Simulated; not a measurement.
Pu19+, configuration [Xe] 4f14 5d7.

All-electron calculation, Dirac Kohn-Sham, exchange-only PBE, spin-unpolarised, spherical densities, finite nucleus; open shells fill j = l - 1/2 first; Fermi nuclear charge, rms radius 5.8948 fm. Program: a radial shooting solver on a logarithmic mesh with Libxc functionals.

Energy parts (hartree):
| part | energy |
|---|---|
| total | -29547.4697 |
| kinetic | 36585.8504 |
| electron-nucleus | -75521.4321 |
| Hartree | 9865.8834 |
| exchange | -477.7713 |

Orbitals (lengths in bohr, moments of r in powers of bohr; <r^-3> diverges for s and p1/2; r(max) is where P^2 peaks; r(90%) holds 90 % of the orbital's charge):
| orbital | occ. | eigenvalue (hartree) | <r> | <r^-3> | r(90%) | r(max) |
|---|---|---|---|---|---|---|
| 1s1/2 | 2 | -4493.408 | 0.01323 | - | 0.0246 | 0.007818 |
| 2s1/2 | 2 | -858.0395 | 0.05470 | - | 0.0867 | 0.04699 |
| 2p1/2 | 2 | -829.5116 | 0.04413 | - | 0.0749 | 0.03331 |
| 2p3/2 | 4 | -672.9141 | 0.05463 | 38220 | 0.0888 | 0.04250 |
| 3s1/2 | 2 | -228.9072 | 0.1425 | - | 0.211 | 0.1327 |
| 3p1/2 | 2 | -215.7023 | 0.1336 | - | 0.202 | 0.1226 |
| 3p3/2 | 4 | -179.3940 | 0.1524 | 9577 | 0.228 | 0.1408 |
| 3d3/2 | 4 | -158.2785 | 0.1313 | 1708 | 0.204 | 0.1081 |
| 3d5/2 | 6 | -150.9954 | 0.1368 | 1298 | 0.211 | 0.1129 |
| 4s1/2 | 2 | -69.56882 | 0.3086 | - | 0.442 | 0.2948 |
| 4p1/2 | 2 | -63.53271 | 0.3063 | - | 0.444 | 0.2904 |
| 4p3/2 | 4 | -53.91379 | 0.3430 | 2572 | 0.495 | 0.3253 |
| 4d3/2 | 4 | -44.25128 | 0.3383 | 433.4 | 0.501 | 0.3125 |
| 4d5/2 | 6 | -42.48686 | 0.3491 | 320.4 | 0.516 | 0.3224 |
| 4f5/2 | 6 | -29.78616 | 0.3348 | 80.67 | 0.517 | 0.2722 |
| 4f7/2 | 8 | -29.31366 | 0.3400 | 75.32 | 0.524 | 0.2765 |
| 5s1/2 | 2 | -26.02096 | 0.6252 | - | 0.878 | 0.6033 |
| 5p1/2 | 2 | -23.56657 | 0.6437 | - | 0.909 | 0.6171 |
| 5p3/2 | 4 | -21.02225 | 0.7100 | 691.0 | 1.000 | 0.6833 |
| 5d3/2 | 4 | -17.27541 | 0.7604 | 105.5 | 1.08 | 0.7216 |
| 5d5/2 | 3 | -16.84913 | 0.7794 | 78.31 | 1.11 | 0.7409 |
| 6s1/2 | 0 | -13.15025 | 1.139 | - | 1.57 | 1.138 |
| 6p1/2 | 0 | -12.12747 | 1.188 | - | 1.64 | 1.187 |
| 6p3/2 | 0 | -11.23464 | 1.279 | 249.5 | 1.76 | 1.289 |

The highest occupied level is 5d5/2 at -458.49 eV. The electron density at the nucleus is 7.242e+06 e/bohr^3. The density falls to 0.001 e/bohr^3 at r = 1.80 bohr. For comparison, the ionisation energy in NIST's Atomic Spectra Database is 474 eV (theoretical). In exact Kohn-Sham theory the highest level is minus the ionisation energy; the functional's error, spin-orbit coupling or QED terms that a run lacks, the filling of open shells and the uncertainty of a tabulated value can all part the two. Summed over all electrons, <r^2> = 13.33 bohr^2, which gives a Langevin (diamagnetic) susceptibility term of -10.6 x 10^-6 cm^3/mol.

Beside tabulated values, note that spin-unpolarised runs miss the spin-polarisation part of the exchange energy of open shells.

The calculation behind this needed 0.21 s of wall time on one thread (processor not recorded).
